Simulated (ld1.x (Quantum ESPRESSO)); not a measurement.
## Building the RRKJ potential for chromium (Cr) (PBE, fully relativistic).

```
Element                 : chromium
Generator               : ld1.x (Quantum ESPRESSO) 7.5
Type                    : norm-conserving RRKJ (Kleinman–Bylander form)
Functional              : PBE
Relativity              : fully relativistic
Frozen core             : [Ar]
Valence charge          : 6
Reference configuration : 3d5 4s0.5 4p0.5
Partial waves           : 4p (bound): rc 2.60 bohr; 3d (bound): rc 2.25 bohr; 4s (bound): rc 2.65 bohr
Local potential         : the s channel
Core correction         : none
rho0                    : 0.01
```

Open shells are filled in proportion to 2j + 1 (rel_dist='average').

(1) Estimate the cutoffs (Ry, on a coarse ladder) from which the occupation-weighted sum of valence levels, in a spherical-Bessel basis at the reference potential, stays within 10 and 1 mRy of its value at 400 Ry.

(2) Does the potential have ghost states?

(3) Which valence shell sets the plane-wave cutoff?

(4) Tests: 3d5 4s1 4p0; 3d5 4s0 4p0; 3d4 4s0 4p0; 3d5 4s0 4p1; 3d5 4s0.5 4p0; 3d6 4s0 4p0; 3d4 4s1 4p0. Which has the largest error in its energy relative to the reference configuration, and how large is it?

Results:

(1) 35 Ry and 50 Ry.

(2) No extra level below or beside the all-electron valence levels (p1/2, p3/2, d3/2, d5/2, s, f tested).

(3) 3d: its level needs 35 Ry to come within 1 mRy, against 15 Ry for 4s.

(4) 3d6 4s0 4p0, with -32 meV (all-electron minus pseudo) on +0.20 eV.

Time and hardware: the run behind this took 2 s of wall time on one thread (processor not recorded).
